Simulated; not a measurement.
Two isomers of C2H5ClZn: A = `[CH3][Zn][CH2]Cl`, B = `C[CH2][Zn][Cl]`.

Isolated molecules relaxed with PBE0-D4/def2-TZVP; ΔE leaves out vibrations. CCSD(T)/CBS adds triple-zeta CCSD(T) − MP2 to the extrapolated MP2 energy (def2 sets, frozen cores). DFT in def2-TZVPP. B3LYP here is the variant with VWN-RPA as its local correlation; programs differ in this. Scalar relativity is left out up to krypton. One conformer a species, not always the lowest.

A:

```xyz
9

C    -0.158   -1.066   -1.651
Zn   -0.064   -0.116    0.033
C     0.067    0.902    1.699
Cl    0.912    2.441    1.278
H     0.340   -0.501   -2.442
H     0.327   -2.043   -1.575
H    -1.196   -1.226   -1.951
H     0.663    0.425    2.476
H    -0.891    1.185    2.133
```

B:

```xyz
9

C     0.5826   -0.9709   -0.3455
C     0.1658    0.1349    0.6204
Zn   -1.1060    1.4154   -0.0906
Cl   -2.4902    2.8083   -0.8671
H     1.2996   -1.6541    0.1214
H     1.0583   -0.5724   -1.2449
H    -0.2687   -1.5732   -0.6717
H    -0.2807   -0.2916    1.5239
H     1.0393    0.7035    0.9542
```

(1) Which isomer does CCSD(T)/CBS put lower? Give the gap. (An estimate is asked.)

(2) Give E(B) − E(A) in kJ/mol with MP2/def2-TZVPP, B3LYP-D4, PBE-D4, CCSD(T)/def2-TZVPP, B3LYP, HF/def2-TZVPP, B2PLYP. (Best estimate.)

Largest T1 diagnostic: 0.013.

Answers

(1) The program gave: B, by 174.6 kJ/mol.

(2) The calculation gave: MP2/def2-TZVPP -172.1, B3LYP-D4 -170.9, PBE-D4 -162.3, CCSD(T)/def2-TZVPP -171.6, B3LYP -171.2, HF/def2-TZVPP -198.7, B2PLYP -172.4. None reverses the order clearly.

From PBE to PBE0 (25 % exact exchange), in def2-TZVPP and without D4, E(B) − E(A) moves by −9.9 kJ/mol. In def2-TZVPP, CCSD(T) changes the Hartree–Fock value by +27.0 kJ/mol (the triples alone add +4.4 kJ/mol) and MP2 by +26.6 kJ/mol.

Wall times of runs on species here (9 atoms): PBE-D4/def2-TZVPP single point (2 runs), 1.9 to 3.9 s each; PBE0-D4/def2-TZVPP single point (2 runs), 2.5 to 5.5 s each; B3LYP-D4/def2-TZVPP single point (2 runs), 3.8 to 8 s each; PBE0-D4/def2-TZVP relaxation (2 runs), 12 to 33 s each; PBE0-D4/def2-TZVP vibrational analysis, 1.7 min. They ran on 4 threads of Arm Neoverse N1 or Arm Neoverse V2. The hosts were shared, so the times are rough. The program was a development build.
